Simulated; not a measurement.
Species: Tl+. Configuration: [Hg]. All-electron calculation, scalar-relativistic Kohn-Sham, RPBE, spin-unpolarised, spherical densities, finite nucleus; Fermi nuclear charge, rms radius 5.4759 fm. Program: a radial shooting solver on a logarithmic mesh with Libxc functionals.

Normalised radial functions P(r) = r R(r), r in bohr:

```
   r/bohr * 4p, o 4d, + 6s (the largest magnitude, 1.81, reaches the edge; | marks zero, & curves that meet)
 0.001763                             &+
  0.00276                             o&
  0.00432                             o&
 0.006815                             o+*
  0.01067                             o+  *
   0.0167                             +o     *
  0.02613                            +| o       *
   0.0409                           + |    o     *
  0.06453                            +|  *       o
    0.101                  *          | +            o
   0.1581               *             | +     o
   0.2474                 o         + |         *
   0.3873    o                      + |                          *
   0.6111             o               |    +        *
   0.9564                         o   | &
    1.497                     +       &
    2.343                  +          &
    3.667                        +    &
    5.786                            +&
```

4p: eigenvalue -618.17 eV, 2 radial nodes at r = 0.0713, 0.212 bohr, <r> = 0.418 bohr, 90 % of the charge inside 0.605 bohr. 4d: eigenvalue -382.26 eV, 1 radial node at r = 0.194 bohr, <r> = 0.440 bohr, 90 % of the charge inside 0.655 bohr. 6s: eigenvalue -16.170 eV, 5 radial nodes at r = 0.0190, 0.0767, 0.197, 0.446, 1.04 bohr, <r> = 2.39 bohr, 90 % of the charge inside 3.52 bohr.

Timing: the run behind this took 0.14 s of wall time on one thread (processor not recorded).
